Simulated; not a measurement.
`[SiH3][O][Zn][O][SiH3]` + `CNC` → `C[N](C)[Zn][O][SiH3]` + `O[SiH3]`  (ligand exchange at a Zn–O bond)

Isolated molecules relaxed with PBE0-D4/def2-TZVP; ΔE leaves out vibrations. CCSD(T)/CBS is the MP2 limit (def2-TZVPP, def2-QZVPP) plus CCSD(T) − MP2 in def2-TZVPP, frozen cores. Functionals use def2-TZVPP. Scalar relativity is left out up to krypton. Each species was taken in one conformer, which may not be the lowest.

```csv
species,B2PLYP energy (Eh)
`[SiH3][O][Zn][O][SiH3]`,-2512.02443
`CNC`,-135.09017
`C[N](C)[Zn][O][SiH3]`,-2280.06690
`O[SiH3]`,-367.02731
```

**Question.** Work out ΔE.

**Answer.** ΔE = (-2280.06690) + (-367.02731) − (-2512.02443) − (-135.09017) = 0.02039 Eh = +53.5 kJ/mol. CCSD(T)/CBS gives +54.6 kJ/mol.

Largest T1 diagnostic among the species: 0.015.

At CCSD(T), def2-SVP lies +10.5 kJ/mol from the extrapolated value and def2-TZVPP −1.8 kJ/mol. In def2-TZVPP, CCSD(T) changes the Hartree–Fock value by −23.0 kJ/mol (the triples alone add −3.6 kJ/mol) and MP2 changes it by −26.5 kJ/mol.

Wall-clock times of runs on species here: PBE0-D4/def2-TZVP vibrational analysis (4 runs), 22 s to 2.9 min each. They ran on 2 threads of AMD EPYC 7R13 (where recorded), plus one NVIDIA H100 GPU for 2 of the runs. Some shared hosts and GPUs; development build.
